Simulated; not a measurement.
Calculated with an electronic-structure code (gas phase, PBE0-D4/def2-TZVP geometries, no zero-point term in ΔE). CCSD(T)/CBS is the MP2 limit (def2-TZVPP, def2-QZVPP) plus CCSD(T) − MP2 in def2-TZVPP, frozen cores. This one scheme is used for every species. DFT in def2-TZVPP. B3LYP here is the variant with VWN-RPA as its local correlation; programs differ in this. Each species was taken in one conformer, which may not be the lowest.

Reaction (redistribution): `[CH3][AlH][SH]` + `BC(=C)C[SiH3]` → `B[C](=C)[AlH][CH3]` + `[SiH3]CS`

```tsv
level	ΔE (kJ/mol)	difference from CCSD(T)/CBS
PBE-D4	144.9	1.3
r2SCAN-D4	149.7	6.1
PBE0-D4	146.5	2.9
B3LYP-D4	143.0	-0.6
ωB97X-V	142.1	-1.5
ωB97M-V	141.8	-1.8
B2PLYP	142.9	-0.7
PBE	143.7	0.1
r2SCAN	149.2	5.6
PBE0	145.4	1.8
B3LYP	141.4	-2.2
HF/def2-TZVPP	141.3	-2.3
MP2/def2-TZVPP	147.0	3.4
SCS-MP2/def2-TZVPP	143.0	-0.6
CCSD/def2-TZVPP	143.9	0.3
CCSD(T)/def2-TZVPP	144.0	0.4
HF/def2-QZVPP	140.4	-3.2
MP2/def2-QZVPP	146.4	2.8
SCS-MP2/def2-QZVPP	142.7	-0.9
HF/CBS(def2)	140.2	-3.4
MP2/CBS(def2)	146.6	3.0
CCSD/CBS(def2)	143.5	-0.1
CCSD(T)/CBS	143.6	0
```

Largest T1 diagnostic among the species: 0.011.

CCSD(T)/CBS has its own doubt, a few kJ/mol and more with outer-core shells, so smaller differences from it don't rank the levels.

Wall-clock times of runs on species here (8 to 14 atoms): PBE-D4/def2-TZVPP single point (4 runs), 2.2 to 3.5 s each; PBE0-D4/def2-TZVP vibrational analysis (3 runs), 99 s to 3.2 min each. They ran on 2 to 4 threads of Arm Neoverse V1 or Intel Xeon 6975P-C (where recorded). Some hosts were shared, so the times are rough. The program was a development build.
